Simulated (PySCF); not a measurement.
Caution: the highest occupied level lies above zero, a sign of self-interaction error and of too few diffuse functions. This singlet lies 0.66 eV below the relaxed triplet at the level frozen-core CCSD(T)/aug-cc-pVTZ.

Cartesian coordinates (Å):
```xyz
4

B     -0.9664     0.5405     0.0131
S      0.8196     0.6693    -0.0008
H     -1.3159    -0.6292     0.0052
H      1.4628    -0.5806    -0.0174
```
Charge -1, spin multiplicity 1.

What HOMO and total energy does PBE0-D3(BJ)/def2-TZVPD (PySCF) give?


- HOMO = 0.80 eV
- total energy = -11538.81 eV
